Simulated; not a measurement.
Be2+, 2 electrons, occupied as [He] (the NIST ground configuration).

Method: scalar-relativistic Kohn-Sham, LDA (Slater exchange, Perdew-Wang correlation), spin-polarised, spherical densities, finite nucleus; Fermi nuclear charge, rms radius 2.519 fm; computed with a radial shooting solver on a logarithmic mesh with Libxc functionals.

Energy parts (eV):
part                    energy
total                 -365.900
kinetic                363.324
electron-nucleus      -794.848
Hartree                122.269
exchange-correlation   -56.644

Orbitals (lengths in bohr, moments of r in powers of bohr; <r^-3> diverges for s and p1/2; r(90%) holds 90 % of the orbital's charge):
orbital  occ.  eigenvalue (eV)  r(90%)  <r^-3>   <1/r>
1s          2        -130.8039   0.758       -   3.651
2s          0         -20.3472    3.22       -  0.7071
2p          0         -16.8952    3.24  0.8182  0.6479

The highest occupied level is 1s at -130.80 eV. Summed over all electrons, <r^2> = 0.4808 bohr^2, which gives a Langevin (diamagnetic) susceptibility term of -0.381 x 10^-6 cm^3/mol.

Time and hardware: the run behind this took 0.26 s of wall time on one thread (processor not recorded).
